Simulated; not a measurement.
Mg2+, configuration [Ne]. Method: non-relativistic Kohn-Sham, SOGGA, spin-unpolarised, spherical densities, point nucleus; computed with a radial shooting solver on a logarithmic mesh with Libxc functionals.

Normalised radial functions P(r) = r R(r), r in bohr:

```
   r/bohr * 2p (the largest magnitude, 1.15, reaches the edge; | marks zero)
 0.008505 *
  0.01153 *
  0.01575 |*
  0.02134 |*
  0.02892 | *
   0.0392 |  *
  0.05355 |    *
  0.07258 |        *
  0.09836 |             *
   0.1333 |                    *
   0.1821 |                              *
   0.2468 |                                        *
   0.3345 |                                                 *
   0.4533 |                                                      *
   0.6193 |                                                   *
   0.8394 |                                         *
    1.138 |                           *
    1.542 |              *
    2.106 |     *
```

2p: eigenvalue -66.443 eV, 0 radial nodes, <r> = 0.684 bohr, 90 % of the charge inside 1.17 bohr.

The calculation behind this took 0.04 s of wall time on one thread (processor not recorded).
